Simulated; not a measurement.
The gradient vanishes at this geometry of [BH3(NH2)]−.

```xyz
7

B      0.0995     0.1088    -0.5834
N     -0.0094    -0.5175     0.8620
H     -0.9856    -0.4900     1.1772
H      0.4867     0.0783     1.5344
H     -0.5494    -0.5928    -1.3859
H      1.2962     0.1222    -0.9368
H     -0.3381     1.2910    -0.6674
```
Charge -1, spin multiplicity 1.

Is this stationary point a minimum or a saddle point for PBE-D3(BJ)/def2-TZVPD, restricted as run? Give the evidence from the Hessian.

Minimum. Vibrational wavenumbers (cm⁻¹): 250, 666, 738, 826, 939, 1087, 1101, 1127, 1129, 1542, 2073, 2197, 2205, 3333, 3406. The finite-difference Hessian keeps the D3 coordination weights fixed.
